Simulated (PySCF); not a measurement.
Al(H)3(PH3) (AlH₆P), SMILES P.[AlH3] (of its parts, which are bonded in the computed structure), neutral, multiplicity 1. The structure is a stationary point at PBE-D3(BJ)/def2-TZVP.

TDA-PBE0/def2-SVPD (PySCF 2.14.0) puts the lowest singlet excitations at 6.39, 6.39, 6.42, 6.49, 6.49, 6.75 eV.

### Question
What are the lowest excitation roots from ADC(2)/aug-cc-pVDZ (PySCF)? (An estimate is asked for; the answer gives what the named calculation found.)

### Answer
7.03, 7.03, 7.68, 7.80, 7.80, 7.94 eV. S1 differs by 0.65 eV (second minus first; roots are paired by order, and the bases may differ).
